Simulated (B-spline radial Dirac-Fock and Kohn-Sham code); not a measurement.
## Magnetic form factor of the 4f shell of Lr⁴⁶⁺

System: the Lr⁴⁶⁺ ion in the configuration [Kr] 4d10 4f11.

Level of theory: relativistic Hartree-Fock (Dirac-Fock) wave functions, averaged over the configuration; a radial atomic solver. ⟨j_K⟩ is the integral of the 4f radial density with the spherical Bessel function j_K(4πsr), s = sin θ/λ.

Hund's rules give S = 3/2, L = 6, J = 15/2 for 4f11, so g = 1.200, and the dipole approximation is F = ⟨j0⟩ + C₂⟨j2⟩ with C₂ = (2 − g)/g = 0.667.

```
s (Å⁻¹)    ⟨j0⟩    ⟨j2⟩    ⟨j4⟩    ⟨j6⟩  F (dipole)
      0  1.0000  0.0000  0.0000  0.0000      1.0000
   0.06  0.9978  0.0009  0.0000  0.0000      0.9984
   0.07  0.9970  0.0012  0.0000  0.0000      0.9978
   0.09  0.9950  0.0020  0.0000  0.0000      0.9964
   0.11  0.9926  0.0029  0.0000  0.0000      0.9946
   0.13  0.9897  0.0041  0.0000  0.0000      0.9924
   0.17  0.9824  0.0070  0.0000  0.0000      0.9871
   0.21  0.9733  0.0106  0.0000  0.0000      0.9804
   0.26  0.9594  0.0161  0.0001  0.0000      0.9701
   0.32  0.9391  0.0240  0.0002  0.0000      0.9552
   0.39  0.9109  0.0350  0.0005  0.0000      0.9342
   0.48  0.8680  0.0513  0.0011  0.0000      0.9022
    0.6  0.8013  0.0759  0.0026  0.0001      0.8519
   0.74  0.7132  0.1069  0.0056  0.0002      0.7845
   0.92  0.5913  0.1464  0.0119  0.0006      0.6889
   1.13  0.4489  0.1862  0.0231  0.0018      0.5730
    1.4  0.2840  0.2198  0.0426  0.0050      0.4305
```

Radial moments of the shell: ⟨r²⟩ = 0.08312, ⟨r⁴⟩ = 0.01111, ⟨r⁶⟩ = 0.002192 in powers of bohr.

Values without a named source are computed, but for edge energies of neutral atoms, which are taken from tables.
